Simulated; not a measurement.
Species: the nobelium ion No99+. Configuration: [He] 2s1. Calculated with a radial shooting solver on a logarithmic mesh with Libxc functionals: scalar-relativistic Kohn-Sham, revPBE, spin-polarised, spherical densities, finite nucleus; open shells are filled with parallel spins first (spin-orbit coupling, left out, can overturn this in heavy ions); Fermi nuclear charge, rms radius 5.9 fm (estimated from 0.836 A^(1/3) + 0.57 fm).

Normalised radial functions P(r) = r R(r), r in bohr:

```
   r/bohr * 2s down, o 2p up (the largest magnitude, 4.75, reaches the edge; | marks zero, & curves that meet)
0.0007122                             o       *
0.0008561                             o        *
 0.001029                             o         *
 0.001237                             o          *
 0.001487                             |o         *
 0.001787                             |o          *
 0.002148                             |o           *
 0.002582                             | o           *
 0.003104                             | o            *
 0.003731                             |  o           *
 0.004485                             |  o           *
  0.00539                             |    o         *
 0.006479                             |     o       *
 0.007788                             |       o   *
 0.009362                             |        *o
  0.01125                             |    *      o
  0.01353                             *              o
  0.01626                        *    |                o
  0.01954                  *          |                   o
  0.02349            *                |                      o
  0.02824      *                      |                        o
  0.03394   *                         |                         o
   0.0408  *                          |                        o
  0.04904    *                        |                      o
  0.05895        *                    |                  o
  0.07085             *               |              o
  0.08517                   *         |         o
   0.1024                       *     |     o
   0.1231                          *  |  o
   0.1479                            *|o
```

2s down (empty): eigenvalue -42419 eV, 1 radial node at r = 0.0137 bohr, <r> = 0.0470 bohr, 90 % of the charge inside 0.0737 bohr. 2p up (empty): eigenvalue -36694 eV, 0 radial nodes, <r> = 0.0447 bohr, 90 % of the charge inside 0.0728 bohr.

Time and hardware: the calculation behind this took 0.08 s (wall time) on one thread (processor not recorded).
